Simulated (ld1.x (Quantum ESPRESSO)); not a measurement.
**La (Z = 57): ultrasoft pseudisation with PBEsol, scalar-relativistic reference atom.**

Input for ld1.x (Quantum ESPRESSO) 7.5:

```
&input
   title='La', zed=57., rel=1, dft='PBESOL', iswitch=3,
   config='[Xe] 4f0 5d0 6s0 6p0',
   nld=4, rlderiv=3.05, eminld=-7.0, emaxld=5.0, deld=0.02
 /
 &inputp
   pseudotype=3, tm=.true., lloc=-2, rcloc=2.55,
   nlcc=.true., new_core_ps=.true.,
   which_augfun='PSQ', rmatch_augfun=0.85,
   file_pseudopw='La.UPF', file_wfcaegen='ae.wfc', file_wfcncgen='nc.wfc', file_beta='beta', file_chi='chi', file_wfcusgen='us.wfc'
 /
8
5S  1  0   2.00   0.00  2.35  2.80  0.0
6S  2  0   0.00   0.00  2.35  2.80  0.0
5P  2  1   6.00   0.00  2.25  2.45  0.0
6P  3  1   0.00   0.00  2.25  2.45  0.0
5D  3  2   0.00   0.00  2.00  2.50  0.0
5D  3  2   0.00  -0.10  2.00  2.50  0.0
4F  4  3   0.00   0.00  1.20  1.35  0.0
4F  4  3   0.00   0.80  1.20  1.35  0.0
 &test
   configts(1)='4f0 5s2 5p6 5d0 6s0 6p0'
 /
```

Command:

```bash
ld1.x < La.in > La.out
```

Output (shortened: banner, matrices, multipoles, cross overlaps and the repeated all-electron block are left out):

```
[... start of the log left out ...]
     s(6S/6S) =  1.000000  <r> =   3.4296  <r2> =   13.0759  r(max) =   3.2202
     s(6P/6P) =  1.000000  <r> =   3.9871  <r2> =   17.6981  r(max) =   3.7414

     ------------------------ End of All-electron run ------------------------

     --------------------- Generating US pseudopotential ---------------------

      Generating local potential from pseudized AE potential:
      Matching radius rcloc =   2.5500
      Enforcing V''(0)=0 (lloc=-2)

      Local pseudo, rcloc= 2.539 Estimated cut-off energy=     4.73 Ry

      Computing core charge for nlcc:

       r > 1.14 : true rho core
      Core charge pseudized with two Bessel functions
      Integrated core pseudo-charge :  21.01
      Wfc-us  5S rcutus= 2.807  Estimated cut-off energy=     7.34 Ry
      Wfc-us  6S rcutus= 2.807  Estimated cut-off energy=    15.11 Ry
      Wfc-us  5P rcutus= 2.477  Estimated cut-off energy=    13.76 Ry
      Wfc-us  6P rcutus= 2.477  Estimated cut-off energy=    24.99 Ry
      Wfc-us  5D rcutus= 2.477  Estimated cut-off energy=    18.66 Ry
      Wfc-us  5D rcutus= 2.477  Estimated cut-off energy=    26.15 Ry
      Wfc-us  4F rcutus= 1.359  Estimated cut-off energy=    84.92 Ry
      Wfc-us  4F rcutus= 1.359  Estimated cut-off energy=   134.65 Ry

     Q pseudized with Bessel functions
     Expected ecutrho=     764.8686 due to l1=  3   l2=  3

 %%%%%%%%%%%%%%%%%%%%%%%%%%%%%%%%%%%%%%%%%%%%%%%%%%%%%%%%%%%%%%%%%%%%%%%%%%%%%%
     Error in routine chargeps (1):
     negative rho
 %%%%%%%%%%%%%%%%%%%%%%%%%%%%%%%%%%%%%%%%%%%%%%%%%%%%%%%%%%%%%%%%%%%%%%%%%%%%%%

     stopping ...
```

The run stopped because the spherical valence density built from the smooth waves and the augmentation charge turned negative at some radius.

The run took about 0.23 s on one core of a shared server CPU.
